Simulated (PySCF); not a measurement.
C$_{7}$H$_{7}$O (SMILES [CH2]Oc1ccccc1), doublet, geometry from GFN2-xTB. Base run: B3LYP/3-21G (PySCF).

Here is a job for PySCF.
```python
from pyscf import gto, scf, dft

mol = gto.Mole()
mol.atom = '''
    C    -2.77224684    0.54815189    0.34780062
    O    -1.86818656   -0.24235512   -0.23707578
    C    -0.53228098   -0.10977896   -0.09967372
    C     0.24022422   -1.05301642   -0.79563678
    C     1.61388285   -1.01345005   -0.72752880
    C     2.25181864   -0.03948627    0.03051257
    C     1.49393597    0.89397946    0.71847684
    C     0.11435340    0.87017912    0.66228818
    H    -3.78808503    0.29336990    0.12893316
    H    -2.51137599    1.35835882    0.99776713
    H    -0.27220511   -1.80207362   -1.37916170
    H     2.19678892   -1.74483227   -1.26732075
    H     3.32908081   -0.00993996    0.08295061
    H     1.98366380    1.65440734    1.30918225
    H    -0.45049826    1.61007813    1.20682233
'''
mol.basis = '3-21g'
mol.spin = 1
mol.verbose = 4
mol.build()

mf = dft.UKS(mol)
mf.xc = 'b3lyp'
mf.kernel()
mf.analyze()
```

The base run was repeated with changes; each row names its change, and settings that it needs were set with it.

```tsv
change	ΔE vs base (eV)	<S^2>	SCF cycles	outcome
base	0.00	0.754	14	converged
charge = 2; multiplicity = 2	-	-	50	not converged
charge = 0; multiplicity = 4	4.64	3.788	21	converged
charge = 2; multiplicity = 2; reference = restricted open-shell	-	-	50	not converged
charge = 1; multiplicity = 3; reference = restricted open-shell	8.69	2.000	13	converged
charge = 0; multiplicity = 6	___	___	14	converged
reference = restricted open-shell	0.03	0.750	11	converged
charge = -1; multiplicity = 1	1.05	0.000	14	converged
charge = 1; multiplicity = 1	6.80	0.000	13	converged
charge = 1; multiplicity = 3	___	___	17	converged
```

Task: Complete the blanks.

Result: 
- charge = 0; multiplicity = 6, ΔE vs base (eV): 9.20
- charge = 0; multiplicity = 6, <S^2>: 8.760
- charge = 1; multiplicity = 3, ΔE vs base (eV): 8.62
- charge = 1; multiplicity = 3, <S^2>: 2.012

Open shells are given as the SCF converged; they aren't shown to be the lowest states, and a large step between rows can be another state.

All states are at the same geometry, so the differences are vertical. Another spin state of an ion may lie lower. Anions depend strongly on diffuse functions, and one that lies above the neutral species isn't bound at this level. A row whose <S^2> is well above S(S+1) is a mixture of spin states.
